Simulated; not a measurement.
Results of a calculation; reference values are marked as such.
Problem. Excited configurations of neutral seaborgium: one electron is placed in a higher orbital outside [Rn] 5f14 6d3 7s2. The ground configuration is [Rn] 5f14 6d4 7s2. Code: a radial shooting solver on a logarithmic mesh with Libxc functionals. Model: scalar-relativistic Kohn-Sham, PBEsol, spin-polarised, spherical densities, point nucleus; open shells are filled with parallel spins first (spin-orbit coupling, left out, can overturn this in heavy ions). Excitation = E - E(ground); binding = E(ion) - E, where the ion is the core of charge +1; n* = 1/sqrt(2 binding) in atomic units, and the quantum defect is n - n*.

| outer orbital | excitation (eV) | binding (eV) | n* | quantum defect | eigenvalue (eV) | <r> (bohr) |
|---|---|---|---|---|---|---|
| 6f | 7.410 | 0.953 | 3.779 | 2.221 | -0.462 | 16.63 |
| 7d | 6.750 | 1.613 | 2.904 | 4.096 | -0.787 | 10.38 |
| 7f | 7.697 | 0.666 | 4.521 | 2.479 | -0.390 | 28.14 |

Estimate the row for 7p.

Solution. excitation (eV) 3.610; binding (eV) 4.752; n* 1.692; quantum defect 5.308; eigenvalue (eV) -2.482; <r> (bohr) 4.403. The Delta-SCF ionisation energy is 8.363 eV (NIST Atomic Spectra Database: 7.8 eV, semi-empirical). Self-interaction in the functional shifts the binding energies and quantum defects, so they are the method's values and not measured ones. Open shells are spherical and high-spin; term and fine-structure splittings are not resolved. Spin-orbit splitting is averaged out at the scalar-relativistic level.

Run times: 6 timed runs behind this needed 0.5 to 0.78 s of wall time each (median 0.53 s), on one thread (processor not recorded).
